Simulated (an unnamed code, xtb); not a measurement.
## CH3ClFInSn: which of two structures lies lower

Structure X: a singlet given by its coordinates. Structure Y: a singlet given by its coordinates. Both are isolated molecules in the gas phase, relaxed with PBE0-D3(BJ)/def2-SVP.

X (Å):

```csv
atom,x (Å),y (Å),z (Å)
C,-1.7534,-0.7577,-0.9757
Cl,-0.2960,-0.6371,2.1164
F,-2.1349,-2.9162,1.1819
In,-0.0771,-3.3416,1.8921
Sn,-2.6673,-0.8528,1.0266
H,-2.5196,-0.6364,-1.7581
H,-1.1968,-1.6879,-1.1703
H,-1.0533,0.0908,-1.0317
```

Close contacts (Å): C1–Sn5 2.20, Cl2–In4 2.72, Cl2–Sn5 2.62, F3–In4 2.22, F3–Sn5 2.14, C1–H6 1.10, C1–H7 1.10, C1–H8 1.10.

Y (Å):

```json
{"atom": "C", "x (Å)": "0.3778", "y (Å)": "0.3234", "z (Å)": "2.1726"}
{"atom": "Cl", "x (Å)": "-1.4873", "y (Å)": "-1.6613", "z (Å)": "-0.9762"}
{"atom": "F", "x (Å)": "0.0126", "y (Å)": "1.0618", "z (Å)": "-1.3732"}
{"atom": "In", "x (Å)": "0.9441", "y (Å)": "-0.4339", "z (Å)": "0.2170"}
{"atom": "Sn", "x (Å)": "0.2794", "y (Å)": "-0.6940", "z (Å)": "-2.4852"}
{"atom": "H", "x (Å)": "1.1309", "y (Å)": "1.0409", "z (Å)": "2.5294"}
{"atom": "H", "x (Å)": "-0.5946", "y (Å)": "0.8263", "z (Å)": "2.0699"}
{"atom": "H", "x (Å)": "0.2931", "y (Å)": "-0.5067", "z (Å)": "2.8884"}
```

Close contacts (Å): C1–In4 2.17, Cl2–In4 2.97, Cl2–Sn5 2.52, F3–In4 2.37, F3–Sn5 2.10, In4–Sn5 2.79, C1–H6 1.10, C1–H7 1.10, C1–H8 1.10.

Question: Estimate which is lower in electronic energy at CCSD(T)/def2-SVP + ΔMP2/def2-TZVPP, and by roughly how much.

Answer: The CCSD(T)/def2-SVP + ΔMP2/def2-TZVPP calculation puts structure X lower, by 24.9 kcal/mol.

Level by level:

```
                             level              geometry  E(Y) − E(X) (kcal/mol)  departure from the last row (kcal/mol)  job, with rough time for the two
              PBE0-D3(BJ)/def2-SVP  PBE0-D3(BJ)/def2-SVP                     +24.4                                    −0.5             optimisation, 2.4 min
                       HF/def2-SVP  PBE0-D3(BJ)/def2-SVP                     +33.1                                    +8.1           part of the CCSD(T) run
                      MP2/def2-SVP  PBE0-D3(BJ)/def2-SVP                     +26.3                                    +1.4           part of the CCSD(T) run
                  CCSD(T)/def2-SVP  PBE0-D3(BJ)/def2-SVP                     +27.1                                    +2.2                      single point
CCSD(T)/def2-SVP + ΔMP2/def2-TZVPP  PBE0-D3(BJ)/def2-SVP                     +24.9                                                        single point, 71 s
```

The levels shown agree on the order. The largest departure from CCSD(T)/def2-SVP + ΔMP2/def2-TZVPP is that of HF/def2-SVP, 8.1 kcal/mol. Levels run at GFN2-xTB geometries aren't shown. The last row adds to CCSD(T) the change of the MP2 difference between the two basis sets, here −2.2 kcal/mol.

With harmonic frequencies from PBE0-D3(BJ)/def2-SVP (ideal gas, rigid rotor, one conformer each, 298.15 K, 1 atm): on the last row, ΔE + ΔZPE = +24.9 kcal/mol. A mode under 50 cm⁻¹ makes harmonic enthalpies and free energies unreliable, so none is given.

The correlated steps freeze 15 core orbitals; the filled d shell of In and Sn is correlated, in a basis made for valence electrons. Atoms past krypton carry core potentials in the def2 sets and no spin–orbit term is included. Codes used: unnamed code; the last row on 2 threads of Intel(R) Xeon(R) Processor @ 2.70GHz on a shared host.

Cost: 14 timed runs behind this (inputs of 8 atoms), on 2 threads of Intel Xeon at 2.7 GHz. The machines were shared, and the unnamed code was a development build.
